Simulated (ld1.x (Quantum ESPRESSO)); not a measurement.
**Building the TM potential for Pa (Z = 91) (LDA (PZ), scalar-relativistic).**

- Element: protactinium (Pa)
- Generator: ld1.x (Quantum ESPRESSO) 7.5
- Type: norm-conserving Troullier–Martins (Kleinman–Bylander form)
- Functional: LDA (PZ)
- Relativity: scalar-relativistic
- Frozen core: [Xe] 4f14 5d10
- Valence charge: 13
- Reference configuration: 5f2 6s2 6p6 6d0 7s0 7p0 (charge +3)
- Partial waves: 6s (bound): rc 2.00 bohr; 6p (bound): rc 2.20 bohr; 5f (bound): rc 1.15 bohr; 6d (bound, empty): rc 2.20 bohr
- Local potential: the d channel
- Core correction: none

Poles of the logarithmic derivatives, all-electron (AE) and pseudo (PS). s: poles at -4.5 (AE) and -4.5, 0.7 (PS) Ry. p: poles at -2.1 (AE) and -2.1 (PS) Ry. d: poles at 1.2 (AE) and 1.0 (PS) Ry. f: poles at -1.4 (AE) and -1.3 (PS) Ry. Test radius 2.39 bohr.

- Cutoffs needed: 120 Ry and 160 Ry (the cutoffs (Ry, on a coarse ladder) from which the occupation-weighted sum of valence levels, in a spherical-Bessel basis at the reference potential, stays within 10 and 1 mRy of its value at 400 Ry)
- Ghost test: no extra level below or beside the all-electron valence levels (s, p, f, d tested) (spherical-Bessel basis up to 400 Ry, 20 bohr box)
- Largest excitation error: +1551 meV (all-electron minus pseudo) for 5f2 6s2 6p6 6d0 7s2 7p1, out of 7 test configurations

The run behind this took 4.5 s (wall time) on one thread (processor not recorded).
